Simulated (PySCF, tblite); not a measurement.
Isomers of C3H8N2OSi2, one GFN2-xTB conformer each. Single-point energies are computed at PBE0/pcSseg-1 (PySCF, gas phase, no added dispersion term), electronic only.

Task: Rank them by PBE0/pcSseg-1 energy, lowest first (kJ/mol).
A. `[CH2:1]=[N:2][CH2:3][O:4][Si@H:5]([SiH3:6])[C:7]#[N:8]` with C1–N2–C3–O4 143°, N2–C3–O4–Si5 4°, C3–O4–Si5–Si6 48°
B. `[H]/[N:8]=[CH:7]\[CH2:6][O:5][Si@H:3]([C:2]#[N:1])[SiH3:4]` with C2–Si3–O5–C6 -53°, Si3–O5–C6–C7 -178°, O5–C6–C7–N8 1°
C. `[CH2:1]=[N:2][CH2:3][SiH2:4][Si@H:5]([OH:6])[C:7]#[N:8]` with C1–N2–C3–Si4 -113°, N2–C3–Si4–Si5 -45°, C3–Si4–Si5–O6 18°, Si4–Si5–O6–H 1°
D. `[CH2:1]=[N:2][SiH2:3][Si@@H:4]([C:5]#[N:6])[O:7][CH3:8]` with C1–N2–Si3–Si4 -117°, N2–Si3–Si4–C5 64°, Si3–Si4–O7–C8 -175°

Result: C (0.0), D (37.9), B (58.1), A (69.3).

As drawn, the lowest has an O–H bond, which the highest lacks. GFN2-xTB itself gives, in the same order: 47.0, 0.0, 53.5, 37.6. GFN2-xTB puts C=N[SiH2][Si@@H](C#N)OC lowest instead; measured from each level's own lowest isomer, the values differ by up to 47.0 kJ/mol (C=NC[SiH2][Si@H](O)C#N: 47.0 against 0.0).

Task: Which frontier levels, dipoles and rotational constants go with these structures?

Result: 
```csv
SMILES,"HOMO (eV, PBE0/pcSseg-1)",LUMO (eV),dipole (D),"A, B, C (MHz)"
C=NC[SiH2][Si@H](O)C#N,-8.14,-1.19,6.58,"2506, 827.3, 722.5"
C=N[SiH2][Si@@H](C#N)OC,-7.22,-1.30,2.42,"2058, 892.5, 665.7"
[H]/N=C\CO[Si@@H]([SiH3])C#N,-7.69,-1.42,2.60,"1657, 894.4, 633.5"
C=NCO[Si@H]([SiH3])C#N,-7.90,-1.41,4.19,"1407, 1251, 1008"
```

Task: What happens when harmonic zero-point energies from GFN2-xTB frequencies are added?

Result: 
| SMILES | ZPE (kJ/mol) | electronic (kJ/mol) | with ZPE (kJ/mol) |
| --- | --- | --- | --- |
| C=NC[SiH2][Si@H](O)C#N | 273.2 | 0.0 | 0.0 |
| C=N[SiH2][Si@@H](C#N)OC | 273.2 | 37.9 | 37.9 |
| [H]/N=C\CO[Si@@H]([SiH3])C#N | 269.8 | 58.1 | 54.6 |
| C=NCO[Si@H]([SiH3])C#N | 268.5 | 69.3 | 64.6 |

The zero-point energies span 4.7 kJ/mol. The order is unchanged.

Wall-clock times with 16 atoms in the input: PBE0/pcSseg-1 NMR shielding in PySCF (4 runs), 23 to 70 s each. They ran on one thread of various Arm Neoverse processors. Each time covers all that its run computed. The hosts were shared with other jobs.
